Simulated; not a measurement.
Reaction (substitution at a C–Si bond): `C[SiH](F)CF` + `N=CO` → `O/C=N/CF` + `C[SiH2]F`

Program: an electronic-structure code. Geometries: PBE0-D4/def2-TZVP. ΔE: electronic, gas phase. CCSD(T)/CBS is the MP2 limit (def2-TZVPP, def2-QZVPP) plus CCSD(T) − MP2 in def2-TZVPP, frozen cores. This one scheme is used for every species. Functionals use def2-TZVPP. B3LYP here is the variant with VWN-RPA as its local correlation; programs differ in this. Each species was taken in one conformer, which may not be the lowest.

Q: Is it downhill or uphill in electronic energy at CCSD(T)/CBS, and by how much? (An estimate is asked.)

A: the program gave: Uphill: ΔE = +17.8 kJ/mol.

Q: What do these levels give: PBE-D4, r2SCAN-D4, B3LYP-D4, r2SCAN, PBE0, B3LYP, HF/def2-TZVPP, SCS-MP2/def2-TZVPP, HF/def2-QZVPP, SCS-MP2/def2-QZVPP, HF/CBS(def2), CCSD/CBS(def2)? (An estimate is asked.)

A: The calculation gave: PBE-D4 14.8, r2SCAN-D4 14.3, B3LYP-D4 15.2, r2SCAN 14.0, PBE0 12.8, B3LYP 13.0, HF/def2-TZVPP 7.4, SCS-MP2/def2-TZVPP 12.6, HF/def2-QZVPP 7.7, SCS-MP2/def2-QZVPP 14.7, HF/CBS(def2) 7.7, CCSD/CBS(def2) 18.0 kJ/mol.

Largest T1 diagnostic among the species: 0.014.

In def2-TZVPP, CCSD(T) changes the Hartree–Fock value by +7.0 kJ/mol (the triples alone add −0.3 kJ/mol) and MP2 changes it by +6.7 kJ/mol.

Wall-clock times of runs on species here (6 to 11 atoms): PBE-D4/def2-TZVPP single point (4 runs), 0.9 to 2.9 s each on 2 to 4 threads; CCSD(T)/def2-QZVPP single point, 9.2 min on 2 threads. They ran on various AMD EPYC and Arm Neoverse processors. The hosts were shared, and the program was a development build.
